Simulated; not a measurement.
All-electron atom: neutral neptunium in [Rn] 5f3 6d2 7p2 (not the ground configuration). All-electron calculation, Dirac Kohn-Sham, PBEsol, spin-unpolarised, spherical densities, point nucleus; open shells fill j = l - 1/2 first. Program: a radial shooting solver on a logarithmic mesh with Libxc functionals.

Normalised radial functions P(r) = r R(r) (large component), r in bohr:

```
   r/bohr * 6s1/2, o 6p1/2, + 5f7/2 (the largest magnitude, 1.02, reaches the edge; | marks zero, & curves that meet)
0.0007464                             & *
 0.001036                             & *
 0.001427                             & *
 0.001981                             +o *
  0.00275                             +o *
 0.003817                             +o *
 0.005299                             + o *
 0.007298                             + o*
  0.01013                             + *o
  0.01406                             &   o
  0.01952                           * +    o
   0.0271                         *   +    o
  0.03732                        *    +  o
  0.05181                          *  o+
  0.07192                        o    | +*
  0.09984                      o      |   +  *
   0.1375                          o  |   *   +
   0.1909                       *     |     o    +
   0.2649                   *         |        o  +
   0.3678                           o | *  +
   0.5106                o     +      |              *
   0.7031          +           o      |     *
   0.9761     +     *                 |            o
    1.355  *    +                     |                        o
    1.881           *  +              |                   o
    2.611                     + *     |        o
    3.596                          + *| o
    4.992                            +&
    6.929                             &
    9.619                             &
    13.35                             &
```

6s1/2: eigenvalue -54.181 eV, 5 radial nodes at r = 0.0151, 0.0622, 0.160, 0.352, 0.763 bohr, <r> = 1.42 bohr, 90 % of the charge inside 2.02 bohr. 6p1/2: eigenvalue -35.366 eV, 4 radial nodes at r = 0.0514, 0.152, 0.353, 0.798 bohr, <r> = 1.58 bohr, 90 % of the charge inside 2.27 bohr. 5f7/2 (empty): eigenvalue -8.388 eV, 1 radial node at r = 0.431 bohr, <r> = 1.35 bohr, 90 % of the charge inside 2.17 bohr.

Time and hardware: the calculation behind this took 0.25 s (wall time) on one thread (processor not recorded).
